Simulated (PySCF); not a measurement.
Identify the unknown among the candidates.

All candidates are C3H9NOSi.

| technique | computed result |
| --- | --- |
| 1H NMR | chemical shifts (computed TMS as zero) by class: 6.31 (1 H), 5.85 (1 H), 5.37 (1 H), 5.09 (2 H), 4.58 (2 H), 1.16 (2 H) ppm [GIAO PBE/pcSseg-2] |
| Dipole | 2.12 D [PBE0/def2-SVPD] |
| UV, strongest line | among the 10 lowest singlet transitions: S3 at 7.12 eV (174 nm, f = 0.113) [TDDFT PBE0/def2-SVPD] |
| UV, first state | lowest singlet excitation: 6.69 eV (185 nm, f = 0.054) [TDDFT PBE0/def2-SVPD] |
| Valence photoelectron | vertical ionisation energy: 9.23 eV [ΔSCF PBE0/def2-SVPD] |
| Rotational structure | rotational constants A, B, C: 6.755, 1.345, 1.304 GHz [PBE0-D3(BJ)/def2-SVP] |
| 13C NMR | chemical shifts (computed TMS as zero) by class: 149.0 (1 C), 119.2 (1 C), 67.9 (1 C) ppm [GIAO PBE/pcSseg-2] |
| Polarisability | 76.0 au [PBE0/def2-SVPD] |

The electronic properties come from PySCF, for the isolated species, density fitting. Levels stand in brackets. The structure is a single PBE0-D3(BJ)/def2-SVP conformer in the gas phase; no vibrational or solvent corrections. NMR classes are plain means over equivalent atoms (diastereotopic ones count apart unless rotation or inversion swaps them), as if these changed places fast.

Question: Which candidate is it?
A. `C=CO[SiH2]NC`
B. `C=CCO[SiH2]N`
C. `CN(C)C(=O)[SiH3]`
D. `C=N[SiH2]COC`
E. `C[SiH2]NC(C)=O`

Answer: B. It is `C=CCO[SiH2]N`. Numbering: `[CH2:1]=[CH:2][CH2:3][O:4][SiH2:5][NH2:6]`. Its formula, C3H9NOSi, gives 1 degree of unsaturation: 0 rings and 1 π bond in the structure found. 3 carbons fall into 3 classes; from least to most shielded: alkene CH carbon [C2] (149.0 ppm), terminal =CH2 carbon [C1] (119.2 ppm), sp3 carbon bound to oxygen [C3] (67.9 ppm). Hydrogen classes from least to most shielded: 1 H on an alkene CH carbon, C2 (6.31 ppm), 1 H on a terminal =CH2 carbon, C1 (5.85 ppm), 1 H on a terminal =CH2 carbon, C1 (5.37 ppm), 2 H on an oxygen-bound silicon, Si5 (5.09 ppm), 2 H on an sp3 carbon bound to oxygen, C3 (4.58 ppm), 2 H on a silicon-bound nitrogen, N6 (1.16 ppm, a mean of values up to 0.5 ppm apart in this geometry). The first electron is taken from the HOMO, whose largest Löwdin shares are 0.35 on the terminal =CH2 carbon, 0.32 on the alkene CH carbon, 0.10 on the sp3 carbon bound to oxygen and 0.05 on the silyl ether oxygen. The optimised geometry has point group C1 and is an asymmetric top.

The others, at the same levels:
- `C[SiH2]NC(C)=O` fails: its computed 13C shifts are 178.8 (1 C), 24.0 (1 C), -4.8 (1 C) ppm, 1H shifts are 4.91 (1 H), 4.77 (2 H), 1.93 (3 H), 0.46 (3 H) ppm and lowest singlet excitation is 5.59 eV (222 nm, f = 0.000) (against 6.69 eV).
- `C=N[SiH2]COC` fails: its computed 13C shifts are 180.0 (1 C), 67.7 (1 C), 64.5 (1 C) ppm, 1H shifts are 9.08 (1 H), 8.83 (1 H), 5.31 (2 H), 3.79 (2 H), 3.55 (3 H) ppm and lowest singlet excitation is 4.09 eV (303 nm, f = 0.000) (against 6.69 eV).
- `CN(C)C(=O)[SiH3]` fails: its computed lowest singlet excitation is 4.85 eV (256 nm, f = 0.004) (against 6.69 eV), vertical ionisation energy is 8.98 eV (against 9.23 eV) and strongest line among the 10 lowest singlet transitions is S2 at 6.15 eV (202 nm, f = 0.163) (against S3 at 7.12 eV).
- `C=CO[SiH2]NC` fails: its computed 13C shifts are 156.6 (1 C), 97.7 (1 C), 33.7 (1 C) ppm, 1H shifts are 6.74 (1 H), 4.95 (2 H), 4.62 (1 H), 4.22 (1 H), 2.83 (3 H), 1.43 (1 H) ppm and lowest singlet excitation is 6.03 eV (206 nm, f = 0.034) (against 6.69 eV).

Each candidate is one conformer, not necessarily the lowest. The conformers computed, where there is a choice (atom-mapped SMILES and torsion angles):
- `[CH2:1]=[CH:2][CH2:3][O:4][SiH2:5][NH2:6]`: C1–C2–C3–O4 1°, C2–C3–O4–Si5 -156°, C3–O4–Si5–N6 53°, H–N6–Si5–O4 64°, H–N6–Si5–O4 -96°
- `[CH3:1][SiH2:2][NH:3][C:4]([CH3:5])=[O:6]`: C1–Si2–N3–C4 -63°, Si2–N3–C4–C5 -179°
- `[CH2:1]=[N:2][SiH2:3][CH2:4][O:5][CH3:6]`: C1–N2–Si3–C4 121°, N2–Si3–C4–O5 -170°, Si3–C4–O5–C6 -73°
- `[CH3:1][N:2]([CH3:3])[C:4](=[O:5])[SiH3:6]`: C1–N2–C4–O5 179°
- `[CH2:1]=[CH:2][O:3][SiH2:4][NH:5][CH3:6]`: C1–C2–O3–Si4 -168°, C2–O3–Si4–N5 79°, O3–Si4–N5–C6 71°

Wall time of the runs with 15 atoms in the input: PBE/pcSseg-2 NMR shielding (4 runs), 68 s to 2.2 min each; PBE0-D3(BJ)/def2-SVP geometry optimisation, 1.9 min; TDDFT PBE0/def2-SVPD (5 runs), 90 s to 4.3 min each. They ran on one thread of various Arm Neoverse processors. This isn't a like-for-like benchmark. The hosts were shared with other jobs.
